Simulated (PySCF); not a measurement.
NMR data sheet: C₄H₄O₃Si

```yaml
Formula: C4H4O3Si
SMILES: O=COC1=CC(=O)[SiH2]1
InChI: InChI=1S/C4H4O3Si/c5-2-7-4-1-3(6)8-4/h1-2H,8H2
Point_group_of_the_computed_structure: Cs
Degrees_of_unsaturation: 4
Carbon_signals: 4
Proton_signals: 3
```

Numbering as in the mapped SMILES `[O:1]=[CH:2][O:3][C:4]1=[CH:5][C:6](=[O:7])[SiH2:8]1`. Each H is labelled by its parent atom.

Calculated, not measured (PySCF 2.14): GFN2-xTB geometry, shielding tensors at PBE0/pcSseg-1 (GIAO). Non-relativistic, rapidly exchanging positions averaged, single conformer, gas phase.

Shifts are taken against calculated references (same method and geometry level): 1H, 13C, 29Si against TMS; 17O vs H2O.

```tsv
carbon	δC, type	δH (multiplicity)	HMBC from (2–3 bonds)	span of the C tensor (ppm)
C2	164.3, CH	8.28 (s)	–	158
C4	196.5, C	–	H(C2), H(C5), H(Si8)	271
C5	149.0, CH	6.67 (s)	H(Si8)	161
C6	222.4, C	–	H(C5), H(Si8)	185
```

Other nuclei:
```csv
atoms,nucleus,environment,δ (ppm),σ (ppm)
H(Si8),1H,"hydrogen on a silicon bonded to 2 C, in a 4-membered ring",5.35,26.37
Si8,29Si,"silicon bonded to 2 C, 2 H, in a 4-membered ring",-26.4,375.5
O7,17O,carbonyl oxygen,748.1,-412.0
O1,17O,ester carbonyl oxygen,436.1,-100.0
O3,17O,ester alkoxy oxygen,281.1,55.0
```

- Carbon types of the structure: 2 × C, 2 × CH, leaving 2 H on heteroatoms.
- δC 222.4: carbonyl carbon.
- δC 196.5: alkene carbon bearing oxygen; an sp2 carbon further deshielded by the attached heteroatom.
- δC 164.3: ester carbonyl carbon; it is a carbonyl in resonance with an O or N lone pair, the region of acids, esters and amides.
- δC 149.0: β carbon of an enol-ether or enamine type C=C.
- δH 6.67: hydrogen on a β carbon of an enol-ether or enamine type C=C; attached to an sp2 carbon and in the plane of the double bond.

Shifts are as computed. Against solution values, carbons near 30 ppm lie about +3 ppm off and those near 130 ppm about +5 ppm. Of 1211 compounds with measured shifts, 218 miss one by over three times the rms of a fit or turn the order of signals round; such compounds aren't used in these exercises. Unscaled 17O shifts of doubly bonded oxygen tend to come out too high, by tens of ppm or more. Experimental scales use liquid or dissolved standards, which lie at an offset from isolated H2O (liquid H2O: subtract about 36 ppm). No couplings were computed; multiplicities are counted from neighbouring protons, with m where these are inequivalent, close in shift, in a saturated or five-membered ring or joined by F or P, and br s for small geminal =CH2 splittings.

Run time: the PBE0/pcSseg-1 NMR shielding run behind this (12 atoms in its input) took 66 s of wall time on one thread of Intel Xeon at 2.5 GHz, with a peak memory of 0.73 GiB. The host was shared, so the time is rough.
